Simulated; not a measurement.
```yaml
crystal:
  periodic: [false, false, false]
  atoms:
    - {symbol: Tb, position_ang: [0.250585, 0.919967, 0.517305]}
    - {symbol: S, position_ang: [2.710057, 0.314991, 0.777532]}
    - {symbol: C, position_ang: [2.262718, -0.681869, -0.696320]}
    - {symbol: H, position_ang: [1.173229, -0.667559, -0.978502]}
    - {symbol: H, position_ang: [2.477396, -1.747397, -0.526758]}
    - {symbol: H, position_ang: [2.812351, -0.336178, -1.583312]}
    - {symbol: S, position_ang: [-0.220363, 2.973704, -0.879782]}
    - {symbol: C, position_ang: [-1.993159, 2.506424, -0.770152]}
    - {symbol: H, position_ang: [-2.181808, 1.598972, -0.150335]}
    - {symbol: H, position_ang: [-2.393452, 2.286643, -1.769781]}
    - {symbol: H, position_ang: [-2.571598, 3.326442, -0.321313]}
    - {symbol: S, position_ang: [-1.495935, -0.954491, 0.543690]}
    - {symbol: C, position_ang: [-0.377845, -2.185061, 1.333862]}
    - {symbol: H, position_ang: [0.613530, -1.765637, 1.588054]}
    - {symbol: H, position_ang: [-0.226533, -3.036341, 0.653837]}
    - {symbol: H, position_ang: [-0.839173, -2.552601, 2.261976]}
basis:
  gaussian: {orbitals: def2-TZVP, initial_orbitals: start.molden}
magnetization: {spin_polarized: true, initial_magnetization: 6}
hamiltonian: {xc: {name: wB97M-V}}
scf: {omitted_lower_state_checks: [starts]}
output: {forces: true, orbitals: {seedname: orbitals}}
```

The file start.molden holds the orbitals of an earlier run on this structure, at another level or in another basis.

```sh
$ dft run in.yaml --threads 4 --pin off --events-out ev --progress --plain --max-ram 6963MiB
```

Q: Does this run fit into the memory that it is given?

A: No. It has 351 basis functions, and the program plans for 7.33 GiB where 6.79 GiB are given.

Cost: the wB97M-V/def2-TZVP single point behind this (16 atoms in its input) lasted 4.4 s of wall time on 4 threads of Intel Xeon 6975P-C. The host was shared, so the time is rough. The program was a development build.
